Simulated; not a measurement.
Isomers of C6H9Cl3MnN3⁻ (sextet), relaxed with PBE-D4/def2-SVP; total energies from the program at ωB97M-V/def2-TZVP.

```json
{"isomer": "A", "description": "point group not assigned; 3 × C–N 1.17 to 1.18 Å; 3 × Cl–Mn 2.30 to 2.36 Å; 3 × C–C 1.45 Å; 1 × Mn–N 2.41 Å; 9 × C–H 1.11 Å", "energy (Eh)": "-2930.11682"}
{"isomer": "B", "description": "point group not assigned; 3 × C–N 1.17 Å; 3 × Cl–Mn 2.29 to 2.34 Å; 3 × C–C 1.45 Å; 1 × Mn–N 2.54 Å; 9 × C–H 1.11 Å", "energy (Eh)": "-2930.11878"}
```

Single mean-field runs in def2-TZVP are fitted with def2-universal-jkfit.

Task: Work out the relative energies (1 Eh = 2625.5 kJ/mol) and the Boltzmann populations at 1200 K from electronic energies alone (R = 8.314 J/mol/K).

Result: ΔE: A 5.1, B 0.0 kJ/mol. RT = 9.98 kJ/mol. Factors exp(−ΔE/RT): A 0.6, B 1; sum 1.600. Populations: A 37.5 %, B 62.5 %. Zero-point energy, vibrational entropy and symmetry numbers are left out and can shift these; an error of 4 kJ/mol changes a ratio by a factor of 1.5. Over the other density-functional and correlated levels in def2 sets, the gap between B and A ranges from 0 to 7 kJ/mol.

Cost: of two timed runs behind this (wB97M-V/def2-TZVP single point; inputs of 22 atoms), the shorter needed 8.1 s of wall time and the longer 13 s, on one NVIDIA H100 GPU, with 2 threads of AMD EPYC 7R13. The hosts and some GPUs were shared, so the times are rough. The program was a development build.
